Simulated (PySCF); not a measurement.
Compound: MoCp(NO)2(CN), C6H5MoN3O2 (singlet state).
Bonds: Mo1–C2, Mo1–C3, Mo1–C4, Mo1–C5, Mo1–C6, Mo1–N12, Mo1–N14, Mo1–C16, C2–C3, C2–C6, C3–C4, C4–C5, C5–C6, N12–O13, N14–O15, C16–N17. Hydrogens: H7 on C2; H8 on C3; H9 on C4; H10 on C5; H11 on C6.

Method: PBE0-D3(BJ)/def2-SVP geometry optimisation, gas phase, def2 core potentials past Kr (PySCF 2.14.0); density fitting, grid level 1; the optimiser is geomeTRIC in internal coordinates, started from a GFN2-xTB structure with every atom displaced at random (about 0.03 Å).

Step 3: E = -16694.6053 eV
```
atom  x, y, z in Å  |  force x, y, z in eV/Å
Mo1     0.0992    0.1158   -0.7425   -0.211   0.319  -0.057
C2      0.8269   -0.9004    1.2717    0.242  -0.097   0.108
C3     -0.5703   -1.0937    1.2023   -0.401   0.057   0.052
C4     -1.2045    0.1817    1.2339    0.206   0.126   0.149
C5     -0.1699    1.1771    1.3316   -0.319  -0.424   0.070
C6      1.0777    0.5007    1.3535    0.033   0.093   0.069
H7      1.5769   -1.6899    1.3057    0.006   0.013  -0.083
H8     -1.0764   -2.0590    1.1178    0.056   0.154  -0.023
H9     -2.2828    0.3689    1.2366    0.191  -0.047  -0.090
H10    -0.3219    2.2517    1.4243   -0.001   0.007  -0.083
H11     2.0558    0.9695    1.4598   -0.002  -0.010  -0.062
N12     1.5534    0.1994   -1.8140    0.348  -0.020  -0.173
O13     2.5116    0.3184   -2.4495   -0.036  -0.026   0.079
N14    -0.7410    1.3720   -1.7416   -0.196   0.135  -0.011
O15    -1.2905    2.2384   -2.2748    0.125  -0.113   0.068
C16    -0.7827   -1.5092   -1.6884    0.003  -0.111   0.018
N17    -1.2900   -2.4421   -2.1662   -0.042  -0.057  -0.030
```

Step 4: E = -16694.6221 eV
```
atom  x, y, z in Å  |  force x, y, z in eV/Å
Mo1     0.0941    0.1221   -0.7443   -0.083   0.124   0.005
C2      0.8304   -0.9026    1.2730    0.059  -0.082  -0.010
C3     -0.5722   -1.0939    1.2049   -0.142   0.093  -0.018
C4     -1.2007    0.1786    1.2365    0.241   0.143   0.093
C5     -0.1709    1.1712    1.3323   -0.223  -0.182   0.013
C6      1.0787    0.5003    1.3525    0.040   0.011   0.004
H7      1.5796   -1.6937    1.2822    0.006   0.025  -0.032
H8     -1.0902   -2.0462    1.1001    0.053  -0.019   0.018
H9     -2.2708    0.3691    1.2166   -0.077  -0.016  -0.034
H10    -0.3261    2.2476    1.4003    0.010  -0.006  -0.020
H11     2.0553    0.9757    1.4353    0.017  -0.019  -0.010
N12     1.5625    0.1993   -1.8050    0.158   0.029  -0.095
O13     2.5343    0.3111   -2.4205   -0.026  -0.031   0.066
N14    -0.7537    1.3836   -1.7313   -0.082   0.037   0.003
O15    -1.3054    2.2571   -2.2494    0.067  -0.049   0.023
C16    -0.7822   -1.5217   -1.6764   -0.012  -0.043  -0.008
N17    -1.2911   -2.4583   -2.1467   -0.006  -0.016   0.002
```

Step 5: E = -16694.6266 eV
```
atom  x, y, z in Å  |  force x, y, z in eV/Å
Mo1     0.0892    0.1275   -0.7461    0.002  -0.005   0.002
C2      0.8317   -0.9035    1.2656   -0.031  -0.011  -0.022
C3     -0.5737   -1.0918    1.2046    0.002   0.004  -0.042
C4     -1.1996    0.1791    1.2410   -0.043   0.093   0.042
C5     -0.1740    1.1684    1.3331   -0.046  -0.015  -0.001
C6      1.0784    0.5000    1.3478    0.037  -0.009  -0.025
H7      1.5817   -1.6932    1.2598    0.009   0.007  -0.006
H8     -1.0899   -2.0434    1.0973    0.019  -0.054   0.018
H9     -2.2730    0.3686    1.2148    0.037  -0.029  -0.007
H10    -0.3289    2.2453    1.3932    0.009  -0.004   0.007
H11     2.0556    0.9761    1.4202    0.008  -0.010   0.007
N12     1.5692    0.2017   -1.7985   -0.024   0.022   0.018
O13     2.5527    0.3039   -2.3956    0.010  -0.014   0.026
N14    -0.7616    1.3898   -1.7278    0.010  -0.007  -0.015
O15    -1.3081    2.2669   -2.2436   -0.007   0.022  -0.012
C16    -0.7850   -1.5276   -1.6714   -0.001   0.006  -0.002
N17    -1.2932   -2.4685   -2.1341    0.009   0.004   0.012
```

**Question.** Estimate the geometry and energy of step 6. (The exact step hangs on the optimiser's Hessian estimate; all steps are aligned on step 5, rigid shifts and turns removed.)

**Answer.** E = -16694.6281 eV, largest force 0.089 eV/Å
```
atom  x, y, z in Å  |  force x, y, z in eV/Å
Mo1     0.0847    0.1313   -0.7476   -0.021  -0.002  -0.004
C2      0.8310   -0.9032    1.2579   -0.023   0.002  -0.017
C3     -0.5749   -1.0911    1.2025    0.035  -0.035  -0.037
C4     -1.2007    0.1797    1.2447   -0.017   0.005   0.013
C5     -0.1757    1.1671    1.3337    0.041   0.052  -0.003
C6      1.0785    0.4998    1.3422    0.003  -0.008  -0.027
H7      1.5822   -1.6916    1.2439    0.003  -0.003   0.004
H8     -1.0865   -2.0458    1.0977    0.001  -0.027   0.011
H9     -2.2729    0.3661    1.2179   -0.022  -0.004   0.003
H10    -0.3290    2.2441    1.3929    0.002   0.001   0.015
H11     2.0568    0.9745    1.4100   -0.003  -0.002   0.012
N12     1.5708    0.2040   -1.7913   -0.071   0.001   0.053
O13     2.5635    0.2992   -2.3737    0.037   0.001  -0.005
N14    -0.7661    1.3943   -1.7308    0.045  -0.023  -0.009
O15    -1.3086    2.2729   -2.2483   -0.019   0.023  -0.011
C16    -0.7874   -1.5285   -1.6677    0.004   0.017  -0.004
N17    -1.2941   -2.4734   -2.1238    0.008   0.002   0.007
```

The energy changes by -0.0014 eV. The first-order estimate −F·Δx gives -0.0022 eV and the mean of the old and new forces, exact on a quadratic surface, -0.0015 eV. The step makes an angle of 71° with the force vector and moves no atom by more than 0.025 Å.

The cost below is that of the whole optimisation. On an Arm Neoverse V2 with one thread, on a shared host, this took 9.3 min wall and 1.1 GiB of memory at its peak.
